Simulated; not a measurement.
Reaction (formal exchange of groups at a C–O bond): `COCOC(C)=O` + `BC` → `BCC(C)=O` + `COCO`

Program: an electronic-structure code. Geometries: PBE0-D4/def2-TZVP. ΔE: electronic, gas phase. CBS: MP2 limit from def2 TZ/QZ plus the TZ coupled-cluster correction, frozen cores. This one scheme is used for every species. DFT in def2-TZVPP. Each species was taken in one conformer, which may not be the lowest.

```
     species  r2SCAN-D4 energy (Eh)
`COCOC(C)=O`             -382.86943
        `BC`              -65.91263
  `BCC(C)=O`             -218.53705
      `COCO`             -230.22555
```

Task: Work out ΔE.

Result: ΔE = (-218.53705) + (-230.22555) − (-382.86943) − (-65.91263) = 0.01946 Eh = +0.53 eV. CCSD(T)/CBS gives +0.41 eV.

Largest T1 diagnostic among the species: 0.014.

Wall-clock times of runs on species here: PBE0-D4/def2-TZVP vibrational analysis (2 runs), 38 s to 2.3 min each. They ran on 2 to 4 threads (processor not recorded). Development build of the program.
